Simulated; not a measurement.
Values are calculated unless marked as measured or tabulated.
All-electron atom: At80+ in [He] 2s2 2p1 (the NIST ground configuration). Code: a radial shooting solver on a logarithmic mesh with Libxc functionals. Model: scalar-relativistic Kohn-Sham, r2SCAN, spin-polarised, spherical densities, finite nucleus; open shells are filled with parallel spins first (spin-orbit coupling, left out, can overturn this in heavy ions); meta-GGA in the generalised Kohn-Sham scheme; Fermi nuclear charge, rms radius 5.5391 fm.

Radial electron density D(r) = 4 pi r^2 rho(r):

r (bohr)  D(r) (e/bohr)  spin D(r)
0.001535          25.74    0.00298
0.001905          33.90    0.00665
0.002346          43.54     0.0139
0.002911          55.38     0.0289
0.003585          68.26     0.0576
0.004449          82.37      0.116
0.005477          95.32      0.222
0.006798          106.1      0.430
0.00837           111.5      0.792
0.01039           109.7       1.45
0.01279           99.96       2.51
0.01587           83.09       4.24
0.01954           64.70       6.65
0.02426           49.83       9.86
0.02986           44.33       13.2
0.03706           47.36       16.0
0.04563           52.14       16.8
0.05664           50.19       14.9
0.06973           38.54       10.8
0.08654           21.69       5.90
0.1066            8.792       2.40
0.1322            2.221      0.630
0.1628           0.3539      0.107
0.2021          0.02748    0.00912
0.2488         0.001094   0.000408

D(r) has 2 maxima, at r = 0.00892, 0.0490 bohr, and minima at 0.0303 bohr, inside which lie 2.15 electrons.

The run behind this took 0.08 s of wall time on one thread (processor not recorded).
